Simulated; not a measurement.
Someone proposes this structure and relaxes it. SnHCl3, start shape: square planar, second arrangement of the ligands; pre-relaxed with B3LYP (VWN5)-D3(BJ)/def2-TZVP with def2 ECPs. The geometry shown is the pre-relaxed one.

```xyz
5

Sn     0.0000    -0.1207     0.0000
Cl     2.3942    -0.1300     0.0000
Cl     0.0000     2.2160     0.0000
Cl    -2.3942    -0.1300     0.0000
H      0.0000    -1.8354     0.0000
```
Charge 0, spin multiplicity 1.

What does the optimisation end at, by frozen-core MP2/def2-TZVP with def2 ECPs, restricted as run?

After 4 energy evaluations the energy has fallen by 3.66 kJ/mol and the intended bonds are there, in a shape that is square planar, trans Cl/Cl, Cl/H. The end point (C2v): first-order saddle, 254i cm⁻¹. The lowest imaginary mode moves mainly H5. The symmetry of the start probably held the run here.
Displaced along the imaginary mode, the structure relaxes by a further 181.7 kJ/mol and now the bonds are those of the previous point, in a shape that is tetrahedral (now against before: Cl–Sn 2.29 against 2.30/2.36 Å; sorted bond angles differing by up to 73°). The end point (C3v): minimum.

Final distances Sn1–Cl2 2.287 Å, Sn1–Cl3 2.287 Å, Sn1–Cl4 2.287 Å, Sn1–H5 1.675 Å; angles at Sn1 107, 107, 107, 112, 112, 112°.

Bonds are judged by distance (1.2 times the sum of covalent radii, 1.32 for bridging hydrogen, 1.5 where pieces are held stiffly; atoms across a flat four-ring of two O, N, S or halogen bridges, and doubly bridged s-block atoms, are not joined).
